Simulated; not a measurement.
`CC(F)C(F)(F)CF`. Total charge 0; spin multiplicity 1. All single points use the PBE0-D4/def2-TZVP geometry. It is one conformer, not always the lowest.

```xyz
14

C    -1.210   -0.849   -1.268
C     0.051   -0.610   -0.483
F     1.088   -0.295   -1.344
C    -0.069    0.538    0.512
F    -1.021    0.199    1.421
F    -0.493    1.666   -0.113
C     1.215    0.892    1.231
F     1.702   -0.216    1.879
H    -1.483    0.041   -1.835
H    -1.055   -1.677   -1.959
H    -2.029   -1.105   -0.595
H     0.351   -1.498    0.081
H     1.000    1.673    1.965
H     1.953    1.240    0.507
```

**Question.** What is the dipole moment at r2SCAN/def2-TZVPP? (Estimate.)

**Answer.** Computed: 0.53 D, with components (-0.42, -0.15, -0.30) D in this frame, pointing from negative to positive charge.

**Question.** And with PBE, B3LYP, ωB97M-V? (Best estimate.)

**Answer.** The calculation gave: PBE 0.51 D, B3LYP 0.52 D, ωB97M-V 0.51 D.

**Question.** Give the Mulliken charges with r2SCAN, ωB97M-V, B3LYP in def2-TZVPP. (Best estimate.)

**Answer.** The calculation gave: 
```tsv
atom	r2SCAN	ωB97M-V	B3LYP
C1	-0.18	-0.32	-0.28
C2	0.21	0.12	0.17
F3	-0.24	-0.23	-0.25
C4	0.38	0.31	0.39
F5	-0.20	-0.19	-0.21
F6	-0.20	-0.19	-0.21
C7	0.11	0.02	0.04
F8	-0.23	-0.22	-0.24
H9	0.07	0.12	0.10
H10	0.06	0.12	0.10
H11	0.06	0.11	0.10
H12	0.04	0.11	0.08
H13	0.06	0.12	0.10
H14	0.07	0.12	0.10
```

B3LYP here is the variant with VWN-RPA as its local correlation; programs differ in this.

Wall-clock times of runs on this molecule (14 atoms): PBE0-D4/def2-TZVPP single point, 12 s; B97M-V/def2-TZVPP single point, 14 s; wB97M-V/def2-TZVPP single point, 17 s; PBE0-D4/def2-TZVP relaxation, 24 s. They ran on one NVIDIA H100 GPU, with 2 threads of AMD EPYC 7R13. The hosts and some GPUs were shared, so the times are rough. The program was a development build.
